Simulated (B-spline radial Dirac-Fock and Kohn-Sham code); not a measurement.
# X-ray scattering factor of Pb⁺

System: lead as Pb⁺, [Xe] 4f14 5d10 6s1 6p2 (an excited configuration).

Input file task.json (cfg lists n, l and occupation; rrms is the nuclear radius in fm):

```json
{"items": [{
  "Z": 82,
  "q": 1,
  "cfg": [[1, 0, 2], [2, 0, 2], [2, 1, 6], [3, 0, 2], [3, 1, 6], [3, 2, 10], [4, 0, 2], [4, 1, 6], [4, 2, 10], [4, 3, 14], [5, 0, 2], [5, 1, 6], [5, 2, 10], [6, 0, 1], [6, 1, 2]],
  "A": 208,
  "rrms": 5.5012,
  "do": ["scatter"],
  "s": [0.0, 0.05, 0.1, 0.15, 0.2, 0.25, 0.3, 0.35, 0.4, 0.45, 0.5, 0.6, 0.7, 0.8, 0.9, 1.0, 1.1, 1.2, 1.4, 1.6, 1.8, 2.0, 2.5, 3.0, 3.5, 4.0, 5.0, 6.0],
  "pz": [0, 0.1, 0.15, 0.21, 0.31, 0.45, 0.65, 0.94, 1.4, 2.0, 2.9, 4.2, 6.1, 8.9, 13.0, 19.0, 27.0, 40.0, 58.0, 84.0, 120.0],
  "hv_scatter": [1000, 5000, 10000, 20000, 30000, 50000, 100000, 1000000]
}]}
```

Run with: `python xray_run.py task.json out`

Model: configuration-average Dirac-Fock orbitals. Program: an atomic code on a B-spline grid. f₀ is the Fourier transform of the spherical electron density, S the Waller-Hartree incoherent function, and s = sin θ/λ. The electron scattering factor follows from the Mott-Bethe formula f_e = 0.023934 Å⁻¹·(Z − f₀)/s².

```tsv
s (Å⁻¹)	f₀	S	f_e (Å)
0	81.000	0.000	–
0.05	79.915	1.292	19.959
0.1	77.107	4.062	11.711
0.15	73.434	6.958	9.112
0.2	69.507	9.650	7.475
0.25	65.596	12.139	6.282
0.3	61.813	14.477	5.368
0.35	58.223	16.731	4.646
0.4	54.871	18.933	4.058
0.45	51.782	21.089	3.572
0.5	48.958	23.188	3.163
0.6	44.036	27.156	2.524
0.7	39.895	30.715	2.057
0.8	36.312	33.804	1.709
0.9	33.129	36.467	1.444
1	30.260	38.807	1.238
1.1	27.670	40.926	1.075
1.2	25.355	42.891	0.941
1.4	21.543	46.487	0.738
1.6	18.748	49.736	0.591
1.8	16.760	52.693	0.482
2	15.315	55.366	0.399
2.5	12.725	60.738	0.265
3	10.481	64.476	0.190
3.5	8.493	67.169	0.144
4	6.970	69.247	0.112
5	5.259	72.297	0.073
6	4.440	74.408	0.052
```

f₀ starts at the number of electrons, 81, and has fallen to half at s ≈ 0.69 Å⁻¹. The sum of ⟨r²⟩ over the electrons is 61.32 bohr². For an ion f_e diverges as s goes to zero, because of the net charge.

Values without a named source are computed, but for edge energies of neutral atoms, which are taken from tables.
